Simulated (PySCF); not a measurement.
Ranking problems on computed properties.

Species are written as SMILES; each is one conformer at its optimised geometry, gas phase, non-relativistic unless stated. Electronic properties by PySCF.

The conformers computed, where there is a choice (atom-mapped SMILES and torsion angles):
- `[SiH3:1][O:2][C:3]1[CH2:4][CH2:5]1`: Si1–O2–C3–C4 -20°
- `[CH3:1][CH2:2]/[CH:3]=[C:4]\[SiH2:5][PH2:6]`: C1–C2–C3–C4 117°, C3–C4–Si5–P6 -2°, H–P6–Si5–C4 50°, H–P6–Si5–C4 -43°
- `[CH2:1]=[CH:2][O:3]/[C:4]([F:5])=[C:6]/[CH:7]([F:8])[F:9]`: C1–C2–O3–C4 180°, C2–O3–C4–F5 -1°, C4–C6–C7–F8 -124°
- `[CH3:1][C@@H:2]1[CH2:3][C@@H:4]1[SiH2:5][PH:6]`: C3–C4–Si5–P6 -132°, H–P6–Si5–C4 -167°
- `[F:1][C:2]([F:3])=[C:4]([F:5])[C@H:6]1[CH2:7][CH:8][O:9]1`: C2–C4–C6–C7 148°
- `[CH3:1][C:2]1[CH2:3][C@H:4]1[SiH2:5][PH2:6]`: C3–C4–Si5–P6 60°, H–P6–Si5–C4 -87°, H–P6–Si5–C4 -179°
- `[O-:1][C:2]1([C:3]([F:4])=[C:5]([F:6])[F:7])[CH2:8][CH2:9]1`: O1–C2–C3–F4 -81°

Question: Rank by isotropic g value, highest first (unrestricted B3LYP/pcH-1, mean-field spin–orbit at GFN2-xTB geometries).
A. `[C](=C/CC)/[SiH2]P` [radical]
B. `[C]1(O[SiH3])CC1` [radical]
C. `C=CO/C(F)=[C]/C(F)F` [radical]
D. `[PH][SiH2][C@@H]1[C@H](C)C1` [radical]
E. `FC(F)=C(F)[C@H]1C[CH]O1` [radical]
F. `C[C]1C[C@H]1[SiH2]P` [radical]
G. `[CH+]=[C][Si@@H](Cl)C#C[SiH3]` [radical]

Answer: D (2.01169), G (2.00770), E (2.00342), B (2.00327), F (2.00313), C (2.00211), A (2.00192).

Question: Rank by smallest rotational constant, lowest first (GFN2-xTB).
A. `C[C]1C[C@H]1[SiH2]P` [radical]
B. `[CH+]=[C][Si@@H](Cl)C#C[SiH3]` [radical]
C. `C(F)(/[C]=C(\F)OC=C)F` [radical]
D. `[O-]C1(C(F)=C(F)F)CC1`
E. `FC(F)=C(F)[C@H]1C[CH]O1` [radical]

Answer: B (0.516 GHz), C (0.624 GHz), E (0.894 GHz), D (1.033 GHz), A (1.583 GHz).

Time and hardware: 8 timed runs behind this (inputs of 12 to 16 atoms) needed 22 s to 2.1 min of wall time each (median 61 s), on one thread of various AMD EPYC, Arm Neoverse and Intel Xeon processors. The hosts were shared with other jobs, which can slow a run.
